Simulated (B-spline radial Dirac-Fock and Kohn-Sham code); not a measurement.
# X-ray form factors of bohrium in several charge states

Model: configuration-average Dirac-Fock orbitals. Program: a radial atomic solver.

Configurations: Bh [Rn] 5f14 6d5 7s2; Bh⁺ [Rn] 5f14 6d4 7s2; Bh²⁺ [Rn] 5f14 6d4 7s1; Bh³⁺ [Rn] 5f14 6d4. The first column is f₀ of Bh, the others are differences from it.

```tsv
s (Å⁻¹)	Bh	Δ Bh⁺	Δ Bh²⁺	Δ Bh³⁺
0	107.000	-1.000	-2.000	-3.000
0.1	101.674	-0.405	-0.810	-1.289
0.2	91.681	-0.009	+0.089	+0.164
0.3	81.946	+0.037	+0.098	+0.182
0.4	73.202	+0.035	+0.013	-0.003
0.5	65.615	+0.016	-0.015	-0.051
0.7	53.837	-0.011	-0.004	+0.003
0.9	45.554	-0.006	+0.003	+0.014
1.1	39.518	+0.002	+0.001	-0.002
1.4	32.812	+0.003	-0.001	-0.006
```

Values without a named source are computed, but for edge energies of neutral atoms, which are taken from tables.
